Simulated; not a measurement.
A set of 12 reactions (hydrolysis), with CCSD(T)/CBS values in kJ/mol:

| reaction | ΔE |
| --- | --- |
| `[NH2][In]([F])[Br]` + H₂O → `[OH][In]([F])[Br]` + NH₃ | -6.7 |
| `N[Si](N)(F)CF` + H₂O → `N[Si](N)(O)F` + `CF` | -129.8 |
| `[F][In]([F])[O]CC(F)(F)F` + H₂O → `OCC(F)(F)F` + `[OH][In]([F])[F]` | 14.0 |
| `[CH3][Mo](=[NH])(=[NH])[Cl]` + H₂O → `[NH]=[Mo](=[NH])([OH])[Cl]` + CH₄ | -88.9 |
| `S[SiH](Cl)CCl` + H₂O → `OC[SiH](S)Cl` + HCl | 41.2 |
| `[Li][O][Li]` + H₂O → `[Li][OH]` + `[Li][OH]` | -76.9 |
| `CB1CC1` + H₂O → `OB1CC1` + CH₄ | -116.8 |
| `[F][GeH2][NH][GeH3]` + H₂O → `[OH][GeH2][F]` + `[NH2][GeH3]` | -2.0 |
| `[SiH3]N[AsH2]` + H₂O → `O[AsH2]` + `N[SiH3]` | 9.9 |
| `[F][Sb]([F])[F]` + H₂O → `[OH][Sb]([F])[F]` + H–F | 24.4 |
| `B[SiH](F)F` + H₂O → `B[SiH](O)F` + H–F | 40.1 |
| `BN[SiH]([SiH3])S` + H₂O → `O[SiH]([SiH3])S` + `BN` | -38.7 |

Program: an electronic-structure code. Geometries: PBE0-D4/def2-TZVP. ΔE: electronic, gas phase. CBS: MP2 limit from def2 TZ/QZ plus the TZ coupled-cluster correction, frozen cores. This one scheme is used for every species. Functionals use def2-TZVPP. B3LYP here is the variant with VWN-RPA as its local correlation; programs differ in this. def2 core potentials past Kr. For As, Br, Ge, In, Li, Mo, Sb outer-core shells are correlated without core-valence functions, which leaves a few kJ/mol of doubt a bond. Scalar relativity is left out up to krypton. One conformer a species, not always the lowest. Close contacts that the SMILES don't draw, and that count in the energies: F···In 2.52 Å in `[F][In]([F])[O]CC(F)(F)F`.

(1) Give the mean, mean absolute and largest difference (level minus CCSD(T)/CBS, kJ/mol) for: r2SCAN-D4, PBE0-D4, B3LYP-D4, r2SCAN, PBE0, B3LYP, HF/def2-TZVPP, CCSD/def2-TZVPP, CCSD(T)/def2-TZVPP, HF/def2-QZVPP, MP2/def2-QZVPP, SCS-MP2/def2-QZVPP, HF/CBS(def2), CCSD/CBS(def2). (An estimate is asked.)

The largest T1 diagnostic in the set is 0.021, for `[NH]=[Mo](=[NH])([OH])[Cl]` (customary mark 0.02).

CCSD(T)/CBS is a level of theory with its own doubt, and the functionals carry their triple-zeta basis error, so these figures describe this set and don't rank the functionals.

Results:

(1) Computed: 
| level | mean | mean absolute | largest |
| --- | --- | --- | --- |
| r2SCAN-D4 | -6.0 | 6.9 | -20.5 |
| PBE0-D4 | -3.0 | 3.9 | -10.1 |
| B3LYP-D4 | -5.3 | 6.2 | -16.4 |
| r2SCAN | -6.8 | 7.8 | -21.4 |
| PBE0 | -5.2 | 6.0 | -15.2 |
| B3LYP | -9.3 | 11.1 | -20.5 |
| HF/def2-TZVPP | -11.0 | 12.8 | -23.8 |
| CCSD/def2-TZVPP | -3.6 | 3.7 | -8.7 |
| CCSD(T)/def2-TZVPP | -2.7 | 3.4 | -6.9 |
| HF/def2-QZVPP | -10.4 | 13.1 | -24.5 |
| MP2/def2-QZVPP | 0.3 | 2.3 | 6.9 |
| SCS-MP2/def2-QZVPP | -2.0 | 3.1 | -6.3 |
| HF/CBS(def2) | -10.3 | 13.2 | -24.5 |
| CCSD/CBS(def2) | -0.9 | 1.8 | -5.4 |

Wall times of runs on species here (2 to 13 atoms): PBE0-D4/def2-TZVPP single point (34 runs), 0.15 to 14 s each on 2 to 4 threads, plus one NVIDIA H100 GPU for one of the runs; r2SCAN-D4/def2-TZVPP single point (34 runs), 0.45 to 17 s each on 2 to 4 threads, plus one NVIDIA H100 GPU for one of the runs; PBE0-D4/def2-TZVP relaxation (34 runs), 0.65 s to 2.9 min each on 2 to 4 threads, plus one NVIDIA H100 GPU for 2 of the runs; PBE0-D4/def2-TZVP vibrational analysis (32 runs), 0.8 s to 5.9 min each on 2 to 4 threads, plus one NVIDIA H100 GPU for 2 of the runs. They ran on various AMD EPYC, Arm Neoverse and Intel Xeon processors (where recorded). Some hosts and some GPUs were shared, and the program was a development build.
